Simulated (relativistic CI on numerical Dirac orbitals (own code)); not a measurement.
Og⁶³⁺: q coefficients and field-shift factors

Calculated at this level of theory: Dirac-Coulomb-Breit CI, KLI orbitals optimised for each configuration, derivatives by finite differences, unscaled Slater integrals, QED left out (own radial code, finite nucleus).

Configuration list (outside the closed core [Ar] 3d10 4p6 4d10): 4s²4f⁹, 4s4f¹⁰, 4f¹¹, 4f¹⁰5s, 4f⁹5s². Levels of other configurations are missing.

With x = (α/α₀)² − 1 an excitation energy changes as ω = ω₀ + qx; K = 2q/ω₀ is the relative enhancement. Terms are leading LS components, so labels can repeat. The field-shift factor is F = δν/δ⟨r²⟩ for the transition from the lowest level.

Lowest level 4s²4f⁹ ⁴I°15/2.

| Level | ω₀ (cm⁻¹) | q (cm⁻¹) | K | F (GHz/fm²) |
| --- | --- | --- | --- | --- |
| 4s²4f⁹ ⁴F°9/2 | 50782 | 5804 | 0.229 | 7.1 |
| 4s²4f⁹ ⁴G°11/2 | 71949 | 10020 | 0.279 | 12 |
| 4s²4f⁹ ²P°3/2 | 90228 | 8023 | 0.178 | 11.8 |
| 4s²4f⁹ ²D°5/2 | 158725 | 17310 | 0.218 | 24.4 |
| 4s²4f⁹ ²F°7/2 | 192863 | 31710 | 0.329 | 34.9 |
| 4s²4f⁹ ⁶H°13/2 | 403703 | 401700 | 1.99 | 248 |
| 4s²4f⁹ ⁶H°15/2 | 409691 | 389100 | 1.9 | 243 |
| 4s²4f⁹ ⁶F°11/2 | 439662 | 406100 | 1.85 | 253 |
| 4s²4f⁹ ⁴F°7/2 | 446313 | 404000 | 1.81 | 252 |
| 4s²4f⁹ ⁴K°17/2 | 449560 | 383100 | 1.7 | 246 |
| 4s²4f⁹ ⁶F°9/2 | 452066 | 406300 | 1.8 | 254 |
| 4s²4f⁹ ⁴M°21/2 | 454148 | 375300 | 1.65 | 245 |
| 4s²4f⁹ ⁴L°19/2 | 458721 | 378800 | 1.65 | 246 |
| 4s²4f⁹ ⁴D°1/2 | 472007 | 405700 | 1.72 | 255 |
| 4s²4f⁹ ⁴D°5/2 | 480910 | 407100 | 1.69 | 257 |
| 4s²4f⁹ ⁴H°13/2 | 496391 | 392300 | 1.58 | 255 |
| 4s²4f⁹ ²I°11/2 | 503796 | 394800 | 1.57 | 256 |
| 4s²4f⁹ ²H°9/2 | 508788 | 398400 | 1.57 | 257 |
| 4s²4f⁹ ²K°15/2 | 518509 | 386400 | 1.49 | 255 |
| 4s²4f⁹ ⁴G°5/2 | 524110 | 412500 | 1.57 | 265 |
| 4s²4f⁹ ⁴P°3/2 | 525724 | 403000 | 1.53 | 261 |
| 4s²4f⁹ ²H°9/2 | 533568 | 394500 | 1.48 | 259 |
| 4s²4f⁹ ²F°7/2 | 535991 | 396100 | 1.48 | 259 |

At this charge energies of transitions that change n are usually good to better than 1 %, and those within a shell (Δn = 0) to a few per cent.
